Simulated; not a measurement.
`BN(C)[SiH3]` + `C=CN[SiH3]` → `BN([SiH3])C=C` + `CN[SiH3]` at 400 K and 1 bar (ligand exchange at a B–N bond).

Program: an electronic-structure code. Geometries: PBE0-D4/def2-TZVP. ΔE: electronic, gas phase. CBS: MP2 limit from def2 TZ/QZ plus the TZ coupled-cluster correction, frozen cores. This one scheme is used for every species. One conformer a species, not always the lowest.

| species | CCSD(T)/CBS energy (Eh) | H − E (kJ/mol) | S (J/(mol·K)) |
| --- | --- | --- | --- |
| `BN(C)[SiH3]` | -411.47782 | 271.1 | 354.8 |
| `C=CN[SiH3]` | -424.08767 | 250.4 | 353.1 |
| `BN([SiH3])C=C` | -449.51164 | 287.7 | 370.1 |
| `CN[SiH3]` | -386.04948 | 233.7 | 327.3 |

H − E and S are ideal-gas, rigid-rotor, harmonic terms from PBE0-D4/def2-TZVP, for one conformer and one mirror image of each species. 1 Eh = 2625.50 kJ/mol, R = 8.31446 J/(mol·K).

By hand: ΔE, ΔH, ΔS and ΔG.

ΔE = (-449.51164) + (-386.04948) − (-411.47782) − (-424.08767) = 0.00437 Eh = 11.5 kJ/mol. Δ(H − E) = 287.7 + 233.7 − 271.1 − 250.4 = -0.1, so ΔH = 11.4 kJ/mol. ΔS = 370.1 + 327.3 − 354.8 − 353.1 = -10.5 J/(mol·K). ΔG = 11.4 − 400 × (-10.5)/1000 = 15.6 kJ/mol.

By hand: the equilibrium constant, and the temperature at which ΔG would vanish if ΔH and ΔS stayed fixed.

log₁₀ K = −ΔG/(RT ln 10) = -2.0. ΔH and −TΔS have one sign here, so there is no such temperature.

TΔS isn't small against ΔH here. A doubt of 5 kJ/mol in ΔE shifts log₁₀ K by 0.7 here. Other conformers and mirror images would add mixing entropy, several J/(mol·K) or more a flexible species. These are equilibria of isolated gas molecules and say nothing of rates. Largest T1 diagnostic: 0.013 (customary marks: 0.02 for closed shells, 0.045 for open ones).

ΔS is within the doubt of such terms, so its sign, and with it that verdict, could turn.

Wall times of runs on species here (10 to 13 atoms): PBE0-D4/def2-TZVP relaxation (4 runs), 6 to 52 s each on 2 threads, plus one NVIDIA H100 GPU for 2 of the runs; PBE0-D4/def2-TZVP vibrational analysis (4 runs), 81 s to 3.8 min each on 2 threads, plus one NVIDIA H100 GPU for 2 of the runs. The processor was AMD EPYC 7R13 (where recorded). Some hosts and some GPUs were shared, and the program was a development build.
